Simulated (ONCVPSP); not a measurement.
## Pseudopotential generation for Fe: ONCV, PBE, scalar-relativistic.

Input for ONCVPSP 4.0.1:

```
# ATOM AND REFERENCE CONFIGURATION
# atsym  z   nc   nv     iexc    psfile
  Fe 26.00    5    2        4      upf
#
#   n    l    f
    1    0    2.00
    2    0    2.00
    2    1    6.00
    3    0    2.00
    3    1    6.00
    3    2    6.00
    4    0    2.00
#
# PSEUDOPOTENTIAL AND OPTIMIZATION
# lmax
    2
#
#   l,   rc,      ep,       ncon, nbas, qcut
    0    2.10    0.00    3    6    3.90
    1    2.05    0.28    4    7    3.60
    2    1.30    0.00    4    8   13.10
#
# LOCAL POTENTIAL
# lloc, lpopt,  rc(5),   dvloc0
    4    5    1.25    0.00
#
# VANDERBILT-KLEINMAN-BYLANDER PROJECTORs
# l, nproj, debl
    0    2    3.10
    1    2    1.30
    2    2    3.40
#
# MODEL CORE CHARGE
# icmod, fcfact, rcfact
    3    4.75    1.75
#
# LOG DERIVATIVE ANALYSIS
# epsh1, epsh2, depsh
   -2.00    5.00    0.02
#
# OUTPUT GRID
# rlmax, drl
    6.00    0.01
#
# TEST CONFIGURATIONS
# ncnf
    4
# nvcnf
#   n    l    f
    2
    3    2    6.00
    4    0    1.00
#
    2
    3    2    6.00
    4    0    0.00
#
    2
    3    2    5.00
    4    0    0.00
#
    3
    3    2    5.00
    4    0    2.00
    4    1    1.00
#
```

Command:

```bash
oncvpsp.x < Fe.dat > Fe.out
```

The program printed (shortened: citation, most of the input echo, consistency checks and plot data are left out):

```
ONCVPSP  (Optimized Norm-Conservinng Vanderbilt PSeudopotential)
scalar-relativistic version 4.0.1

#   n    l    f        energy (Ha)
    1    0    2.00    -2.5720573E+02
    2    0    2.00    -3.0124388E+01
    2    1    6.00    -2.5667700E+01
    3    0    2.00    -3.4550910E+00
    3    1    6.00    -2.2065344E+00
    3    2    6.00    -2.7580115E-01
    4    0    2.00    -1.9448241E-01

Reference configufation results
  iterations    29
  all-electron total energy (Ha)   -1.27244976D+03

Begin loop to  construct optimized pseudo wave functions
and semi-local pseudopoentials for all angular momenta

   Wellstate for l =  0  n =  6
     eigenvalue =   2.9055
     asymptotic potential =   3.4055
     half-point radius =  3.5884

Calculating optimized projector #   1

 for l=   0

    Fraction of norm inside rc  0.232148
    Optimizing pswf for qcut=   3.89 a_B^-1,  ecut=   7.58 Ha
    Residual kinetic energy error=  6.83D-06 Ha
 ERROR pspot:  first pseudo wave function has node,          program will stop
 ERROR pspot: try changing psp parameters for this l
```

The run stopped because the optimised pseudo-wave of the first projector has a node, so the radial equation cannot be inverted for a potential.

The run took about 0.24 s on one core of a shared server CPU.
